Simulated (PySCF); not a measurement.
Al2(mu-H)2(Cl)4 (Al2Cl4H2), SMILES [Cl][AlH][Cl].[Cl][AlH][Cl] (of the two monomers; the molecule is their bridged dimer), neutral, multiplicity 1.

Coordinates come from a PBE0-D3(BJ)/def2-SVP optimisation. The isomer is the one that the SMILES or the coordinates give; other isomers of the formula were not compared.

Level of theory: PySCF with C-PCM-PBE0/def2-SVP.

The values are the electrostatic part of the solvation free energy, E(continuum) − E(gas) at the gas-phase geometry, in a cavity of scaled van der Waals radii (PySCF's table); cavitation and dispersion terms are not included. A continuum can't describe solvent molecules that bind to the metal. In vacuum the orbital gap is 7.78 eV. The dipole moment in vacuum is 0.00 D.

| solvent | ε | ΔG(elec) (kcal/mol) | dipole (D) | gap (eV) |
|---|---|---|---|---|
| water | 78.36 | -7.7 | 0.00 | 7.93 |
| cyclohexanone | 15.62 | -7.3 | 0.00 | 7.92 |
| acetonitrile | 35.69 | -7.6 | 0.00 | 7.93 |
